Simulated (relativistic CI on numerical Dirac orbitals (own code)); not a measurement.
**Level scheme of Bh LXXII**

These numbers are calculated, not measured: Dirac-Coulomb-Breit CI, KLI orbitals optimised for each configuration, QED by a radiative potential, unscaled Slater integrals (own radial code, finite nucleus).

Configuration list (outside the closed core [Ar] 3d10): 4s2 4p6, 4s2 4p5 4d, 4s2 4p5 4f, 4s 4p6 4d, 4s 4p6 4f, 4s2 4p5 5s, 4p6 4d 4f, 4p6 4d2, 4p5 4d3, 4p5 4d2 4f, 4p5 4d2 5s, 4p6 4f2, 4p5 4d 4f2, 4p5 4f3, 4p5 4f2 5s. Double excitations out of closed p, d and f shells are left out; levels of such configurations are missing from the list, as are those of other unlisted configurations, and high levels can miss mixing partners.

| No. | Configuration | Term | J | E (Ry) | % | Next component (%) | Landé g | Lifetime (s) |
| --- | --- | --- | --- | --- | --- | --- | --- | --- |
| 1 | 4s2 4p6 | 1S | 0 | 0.000 | 100 |  |  |  |
| 2 | 4s2 4p5 4d | 3P° | 0 | 19.953 | 100 |  |  |  |
| 3 | 4s2 4p5 4d | 3P° | 1 | 20.729 | 62 | 35 3D° | 1.122 | 1.98e-11 |
| 4 | 4s2 4p5 4d | 3F° | 3 | 20.884 | 54 | 39 1F° | 1.056 | 1.51e-02 |
| 5 | 4s2 4p5 4d | 3D° | 2 | 21.080 | 53 | 19 3F° | 1.058 | 1.59e-03 |
| 6 | 4s2 4p5 4d | 3F° | 4 | 30.105 | 100 |  | 1.238 | 8.92e-08 |
| 7 | 4s2 4p5 4d | 1D° | 2 | 30.426 | 47 | 42 3P° | 1.198 | 7.57e-08 |
| 8 | 4s2 4p5 4d | 3D° | 3 | 31.078 | 70 | 28 1F° | 1.225 | 7.09e-08 |
| 9 | 4s2 4p5 4d | 1P° | 1 | 33.286 | 58 | 23 3P° | 1.016 | 2.14e-13 |
| 10 | 4s2 4p5 4f | 3D | 1 | 54.137 | 100 |  | 0.489 | 6.23e-13 |
| 11 | 4s2 4p5 4f | 3G | 4 | 54.802 | 54 | 42 1G | 1.025 | 5.63e-13 |
| 12 | 4s2 4p5 4f | 3D | 2 | 54.885 | 54 | 43 3F | 0.937 | 5.83e-13 |
| 13 | 4s2 4p5 4f | 3F | 3 | 55.233 | 51 | 23 3G | 0.989 | 5.39e-13 |
| 14 | 4s2 4p5 4f | 3G | 5 | 57.580 | 100 |  | 1.189 | 1.01e-12 |
| 15 | 4s2 4p5 4f | 1F | 3 | 57.987 | 44 | 41 3D | 1.129 | 1.02e-12 |
| 16 | 4s2 4p5 4f | 3F | 4 | 58.431 | 71 | 25 1G | 1.168 | 9.74e-13 |
| 17 | 4s2 4p5 4f | 1D | 2 | 58.473 | 63 | 24 3D | 0.989 | 1.19e-12 |
| 18 | 4s2 4p5 4d | 3F° | 2 | 72.677 | 74 | 21 1D° | 0.753 | 1.90e-10 |
| 19 | 4s2 4p5 4d | 3D° | 1 | 75.024 | 47 | 39 1P° | 0.827 | 3.26e-14 |
| 20 | 4s2 4p5 4d | 3P° | 2 | 82.465 | 47 | 36 3D° | 1.274 | 2.23e-10 |
| 21 | 4s2 4p5 4d | 3F° | 3 | 82.778 | 44 | 34 1F° | 1.098 | 1.62e-10 |
| 22 | 4s 4p6 4d | 3D | 1 | 89.361 | 100 |  | 0.487 | 3.00e-14 |
| 23 | 4s 4p6 4d | 3D | 2 | 89.813 | 66 | 33 1D | 1.096 | 3.10e-14 |
| 24 | 4s 4p6 4d | 3D | 3 | 98.856 | 99 | 1 4s2 4p5 4f 3F | 1.318 | 3.20e-14 |
| 25 | 4s 4p6 4d | 1D | 2 | 99.894 | 67 | 33 3D | 1.044 | 3.16e-14 |
| 26 | 4s2 4p5 4f | 3G | 3 | 106.763 | 73 | 19 1F | 0.814 | 5.56e-13 |
| 27 | 4s2 4p5 4f | 3F | 2 | 107.644 | 44 | 34 1D | 0.879 | 4.75e-13 |
| 28 | 4s2 4p5 4f | 3D | 3 | 110.012 | 53 | 30 3F | 1.193 | 5.58e-13 |
| 29 | 4s2 4p5 4f | 3G | 4 | 110.070 | 41 | 34 1G | 1.072 | 1.02e-12 |
| 30 | 4s 4p6 4f | 3F° | 2 | 123.370 | 100 |  | 0.656 | 3.08e-14 |

Energies count from the lowest computed level; ° marks odd parity; lifetimes are radiative, by E1, M1, E2, M2, E3 decay to levels of this space only; some are left blank where a channel outside the calculation adds to the decay or the decay crosses a small, uncertain gap.

The mean weight of the leading LS term, summed over parents, in these 30 levels is 68 %, and that of the leading jj configuration (from the same eigenvectors) 99 %, so jj coupling describes them better and the LS labels are nominal.

At this charge energies of transitions that change n are usually good to better than 1 %, and those within a shell (Δn = 0) to a few per cent.

LS names give the leading component of a level, which can be under half, so a name can repeat, a term be missing and a line seem to break the LS rules.

Cost: the run behind this took 2.1 s of wall time on one thread of Arm Neoverse N1. The host was shared with other jobs.
